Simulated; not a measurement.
A set of 12 reactions (substitution), with CCSD(T)/CBS values in kJ/mol:

| reaction | ΔE |
| --- | --- |
| `C=C[Se][Si](F)(F)F` + `C#CCO` → `C#CCOC=C` + `F[Si](F)(F)[SeH]` | 9.6 |
| `CCNC=S` + `O[SiH2]O` → `O[SiH2]OC=S` + `CCN` | 76.1 |
| `[CH3][Zn][CH2]S` + HCl → `[CH3][Zn][CH2]Cl` + H₂S | 13.4 |
| `C=CCSC=C` + `CCS` → `C=CCSCC` + `C=CS` | 0.2 |
| `C#C[O][SbH2]` + H–F → `C#CF` + `[OH][SbH2]` | 70.3 |
| `CB/C=C/[SiH3]` + `CSS` → `CSSC` + `B/C=C/[SiH3]` | 45.1 |
| `CB(O)CO` + `N=C=O` → `O=C=NCO` + `CBO` | 38.3 |
| `C[CH2][Al]([CH3])[OH]` + `CNN` → `CN(C)N` + `C[CH2][AlH][OH]` | 55.6 |
| `CC(O)(F)C=O` + `COB(O)S` → `COB(S)OC` + `O=CC(O)F` | 82.7 |
| `CC(=O)C(=N)Br` + `[OH][GeH2][SH]` → `C[S][GeH2][OH]` + `N=C(Br)C=O` | 49.0 |
| `O=CCC1CO1` + `BS` → `BSC=O` + `CC1CO1` | -9.3 |
| `[CH3][In]([F])[F]` + `[OH][K]` → `C[O][K]` + `[F][InH][F]` | 95.6 |

Computed with an electronic-structure code on PBE0-D4/def2-TZVP structures; ΔE is electronic, products minus reactants. CCSD(T)/CBS adds triple-zeta CCSD(T) − MP2 to the extrapolated MP2 energy (def2 sets, frozen cores). This one scheme is used for every species. Double bonds are as drawn, so ΔE can hold a change between cis and trans. DFT in def2-TZVPP. B3LYP here is the variant with VWN-RPA as its local correlation; programs differ in this. def2 core potentials past Kr. For Br, Ge, In, K, Sb, Se outer-core shells are correlated without core-valence functions, which leaves a few kJ/mol of doubt a bond. Scalar relativity is left out up to krypton. Each species was taken in one conformer, which may not be the lowest.

(1) Give the mean, mean absolute and largest difference (level minus CCSD(T)/CBS, kJ/mol) for: PBE-D4, B3LYP-D4, ωB97X-V, ωB97M-V, B2PLYP, PBE, r2SCAN, B3LYP, HF/def2-TZVPP, MP2/def2-TZVPP, MP2/def2-QZVPP, SCS-MP2/def2-QZVPP, HF/CBS(def2), CCSD/CBS(def2). (An estimate is asked.)

The largest T1 diagnostic in the set is 0.018, for `N=C=O` (customary mark 0.02).

CCSD(T)/CBS is a level of theory with its own doubt, and the functionals carry their triple-zeta basis error, so these figures describe this set and don't rank the functionals.

Results:

(1) The calculation gave: 
| level | mean | mean absolute | largest |
| --- | --- | --- | --- |
| PBE-D4 | -3.6 | 4.2 | -15.4 |
| B3LYP-D4 | -3.7 | 3.8 | -16.3 |
| ωB97X-V | -3.5 | 4.5 | -17.6 |
| ωB97M-V | -1.7 | 3.3 | -13.2 |
| B2PLYP | -3.1 | 3.7 | -10.6 |
| PBE | -4.4 | 5.6 | -15.8 |
| r2SCAN | -2.4 | 4.8 | -15.3 |
| B3LYP | -5.0 | 6.1 | -17.1 |
| HF/def2-TZVPP | -5.6 | 9.2 | -30.1 |
| MP2/def2-TZVPP | 1.3 | 2.8 | 6.7 |
| MP2/def2-QZVPP | 2.1 | 3.5 | 9.0 |
| SCS-MP2/def2-QZVPP | -0.9 | 1.8 | -6.2 |
| HF/CBS(def2) | -5.8 | 9.2 | -28.9 |
| CCSD/CBS(def2) | 0.2 | 1.2 | 4.7 |

Wall times of runs on species here (2 to 16 atoms): PBE-D4/def2-TZVPP single point (48 runs), 0.2 to 8 s each on 2 to 4 threads, plus one NVIDIA H100 GPU for 4 of the runs; B97M-V/def2-TZVPP single point (36 runs), 0.45 to 25 s each on 2 to 4 threads, plus one NVIDIA H100 GPU for one of the runs; MP2/def2-QZVPP single point (35 runs), 4.6 to 77 s each on 2 to 4 threads, plus one NVIDIA H100 GPU for 4 of the runs; PBE0-D4/def2-TZVP vibrational analysis (36 runs), 1.2 s to 9.3 min each on 2 to 4 threads, plus one NVIDIA H100 GPU for one of the runs. They ran on various AMD EPYC, Arm Neoverse and Intel Xeon processors (where recorded). Some hosts and some GPUs were shared, and the program was a development build.
